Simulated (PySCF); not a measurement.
**Computed properties of C4H12Mo, SMILES [CH3][Mo]([CH3])([CH3])[CH3], multiplicity 1**

C4H12Mo, SMILES [CH3][Mo]([CH3])([CH3])[CH3], multiplicity 1. Coordinates come from a B3LYP-D3(BJ)/def2-SVP optimisation. The multiplicity is an assumed one; other spin states were not compared. A near-tetrahedral d² centre such as this Mo(IV) is expected to have a triplet ground state, so the closed-shell singlet described here is probably an excited state. The def2 effective core potentials stand for the cores of Mo; spin–orbit coupling is left out. The values are those of a single conformer. All values are computed for the isolated molecule unless a solvent is named; none is compared with measurement here.

**Structure.** The optimised structure has D2d symmetry. All 45 harmonic modes at B3LYP-D3(BJ)/def2-SVP (PySCF) are real, so it is a minimum. The four Mo–C bonds are equal by symmetry, at 2.075 Å.

**Vibrations.** The strongest infrared lines (harmonic, unscaled, degenerate partners summed) lie at 3038 cm⁻¹ (97 km/mol, H 93 %), 691 cm⁻¹ (69 km/mol, H 78 %, C 18 %), 578 cm⁻¹ (61 km/mol, C 53 %, H 37 %, Mo 10 %). The softest mode is at 85 cm⁻¹ and the zero-point energy is 85.9 kcal/mol.

**Electronic structure.** HF/def2-TZVP (PySCF) places the frontier levels at -8.66 and 2.04 eV, a gap of 10.70 eV, and gives a dipole moment of 0.00 D and a mean polarisability of 93.1 bohr³.

**Excitations.** TDA-PBE0/def2-SVPD (PySCF) has S1 at 0.60 eV (2051 nm, f = 0.000, dark); the most intense of the 6 singlets computed lies at 2.67 eV (f = 0.03). Strengths of degenerate partners are summed.
